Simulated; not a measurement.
Reactions of `CO[SiH2][NH][GeH3]`.

Gas-phase electronic energies from the program, PBE0-D4/def2-TZVP geometries. CCSD(T)/CBS adds triple-zeta CCSD(T) − MP2 to the extrapolated MP2 energy (def2 sets, frozen cores). This one scheme is used for every species. Double bonds are as drawn, so ΔE can hold a change between cis and trans. DFT in def2-TZVPP. For Ge outer-core shells are correlated without core-valence functions, which leaves a few kJ/mol of doubt a bond. Scalar relativity is left out up to krypton. Each species was taken in one conformer, which may not be the lowest.

```tsv
reaction	CCSD(T)/CBS(def2) (kJ/mol)
`CO[SiH2][NH][GeH3]` + `F[SiH2]N[SiH](F)F` → `F[SiH](F)[NH][GeH3]` + `CO[SiH2]N[SiH2]F`	-4
`CO[SiH2][NH][GeH3]` + `F[SiH](F)S` → `CO[SiH2]S[SiH](F)F` + `[NH2][GeH3]`	4
`CO[SiH2][NH][GeH3]` + `BO[SiH](O)F` → `O[SiH](F)[O][GeH3]` + `BN[SiH2]OC`	-34
`CO[SiH2][NH][GeH3]` + `SS` → `S[S][GeH3]` + `CO[SiH2]N`	?
`CO[SiH2][NH][GeH3]` + H–F → `CO[SiH2]F` + `[NH2][GeH3]`	-75
`CO[SiH2][NH][GeH3]` + `OCBCl` → `ClBC[O][GeH3]` + `CO[SiH2]N`	?
`CO[SiH2][NH][GeH3]` + `NC[SiH3]` → `N[CH]([SiH3])[GeH3]` + `CO[SiH2]N`	?
`CO[SiH2][NH][GeH3]` + `B[CH2][AlH2]` → `B[CH2][AlH][GeH3]` + `CO[SiH2]N`	-25
`CO[SiH2][NH][GeH3]` + `NCS` → `NC[S][GeH3]` + `CO[SiH2]N`	-48
`CO[SiH2][NH][GeH3]` + `F/C=C(\F)Cl` → `Cl[SiH2][NH][GeH3]` + `CO/C(F)=C/F`	-31
```

**Question.** Fill in the missing values. (Best estimate.)

**Answer.** The calculation gave: `CO[SiH2][NH][GeH3]` + `SS` → `S[S][GeH3]` + `CO[SiH2]N`: -38.7 kJ/mol; `CO[SiH2][NH][GeH3]` + `OCBCl` → `ClBC[O][GeH3]` + `CO[SiH2]N`: -5.5 kJ/mol; `CO[SiH2][NH][GeH3]` + `NC[SiH3]` → `N[CH]([SiH3])[GeH3]` + `CO[SiH2]N`: +18.5 kJ/mol.

Largest T1 diagnostic: 0.013, for `BO[SiH](O)F`.

Wall-clock times of runs on species here (2 to 14 atoms): PBE0-D4/def2-TZVPP single point (26 runs), 0.15 to 15 s each on 2 to 4 threads, plus one NVIDIA H100 GPU for 3 of the runs; PBE0-D4/def2-TZVP vibrational analysis (16 runs), 1.2 s to 3.4 min each on 2 to 4 threads. They ran on various AMD EPYC, Arm Neoverse and Intel Xeon processors (where recorded). Some hosts and some GPUs were shared with other jobs. The program was a development build.
